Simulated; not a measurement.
The numbers below are computed, except where a source is named.
Es+, 98 electrons, occupied as [Xe] 4f14 5d10 5f11 6s1 6p6 7s1 7p1 (not the ground configuration).

Level of theory: Dirac Kohn-Sham, PBEsol, spin-unpolarised, spherical densities, point nucleus; open shells are shared between the two j in proportion to 2j + 1 (a radial shooting solver on a logarithmic mesh with Libxc functionals).

Energy parts (hartree):
part                       energy
total                 -33996.5118
kinetic                43747.6879
electron-nucleus      -89696.5836
Hartree                12494.3875
exchange-correlation    -542.0036

Orbitals (lengths in bohr, moments of r in powers of bohr; <r^-3> diverges for s and p1/2; r(90%) holds 90 % of the orbital's charge):
orbital      occ.  eigenvalue (hartree)  r(90%)      <r>  <r^-3>  small-component weight
1s1/2           2             -5106.072  0.0227  0.01217       -                1.52e-01
2s1/2           2             -981.5457  0.0800  0.05022       -                3.64e-02
2p1/2           2             -948.1707  0.0688  0.04024       -                3.65e-02
2p3/2           4             -744.0294  0.0838  0.05149   46270                2.98e-02
3s1/2           2             -253.7344   0.194   0.1313       -                1.26e-02
3p1/2           2             -238.6609   0.187   0.1229       -                1.26e-02
3p3/2           4             -190.7155   0.214   0.1430   11850                1.06e-02
3d3/2           4             -167.7505   0.191   0.1227    2126                1.05e-02
3d5/2           6             -158.4816   0.198   0.1285    1562                1.00e-02
4s1/2           2             -67.64382   0.406   0.2836       -                4.71e-03
4p1/2           2             -60.72975   0.407   0.2808       -                4.60e-03
4p3/2           4             -47.77079   0.461   0.3194    3257                3.84e-03
4d3/2           4             -37.05693   0.463   0.3133   557.3                3.62e-03
4d5/2           6             -34.74774   0.479   0.3244   397.2                3.45e-03
4f5/2           6             -20.62444   0.473   0.3076   102.5                3.11e-03
4f7/2           8             -19.98722   0.480   0.3129   94.91                3.03e-03
5s1/2           2             -15.84890   0.815   0.5779       -                1.63e-03
5p1/2           2             -13.02458   0.847   0.5962       -                1.52e-03
5p3/2           4              -9.69352   0.963   0.6776   831.9                1.23e-03
5d3/2           4              -5.61349    1.08   0.7426   121.5                1.02e-03
5d5/2           6              -5.12066    1.12   0.7705   84.90                9.53e-04
5f5/2     4.71429              -0.69633    1.75    1.097   11.60                5.07e-04
5f7/2     6.28571              -0.62802    1.81    1.133   10.38                4.81e-04
6s1/2           1              -2.62230    1.80    1.268       -                3.97e-04
6p1/2           2              -1.77899    2.03    1.408       -                3.20e-04
6p3/2           4              -1.24492    2.41    1.664   124.7                2.27e-04
7s1/2           1              -0.43895    4.74    3.293       -                5.73e-05
7p1/2    0.333333              -0.28734    5.80    4.011       -                3.73e-05
7p3/2    0.666667              -0.23434    6.66    4.632   13.07                2.87e-05

The highest occupied level is 7p3/2 at -6.377 eV. The density falls to 0.001 e/bohr^3 at r = 5.01 bohr.

Cost: the calculation behind this took 0.23 s (wall time) on one thread of Arm Neoverse V2. The host was shared, so the time is rough.
